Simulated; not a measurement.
The numbers below are computed, except where a source is named.
Species: neutral roentgenium. Configuration: [Rn] 5f14 6d10 7s1 (a chosen configuration; the ground configuration is not known). Code: a radial shooting solver on a logarithmic mesh with Libxc functionals. Model: Dirac Kohn-Sham, HCTH/407, spin-unpolarised, spherical densities, finite nucleus; Fermi nuclear charge, rms radius 6.05 fm (estimated from 0.836 A^(1/3) + 0.57 fm).

X-ray form factor f0, the Fourier transform of the density (f0(0) = 111):

sin(theta)/lambda (1/angstrom)  f0 (electrons)
0.05                                   109.607
0.1                                    105.902
0.15                                   100.886
0.2                                     95.436
0.25                                    90.063
0.3                                     84.996
0.4                                     76.002
0.5                                     68.401
0.6                                     61.947
0.8                                     51.740
1                                       44.258
1.25                                    37.504
1.5                                     32.457
2                                       24.667

Timing: the calculation behind this needed 0.34 s (wall time) on one thread (processor not recorded).
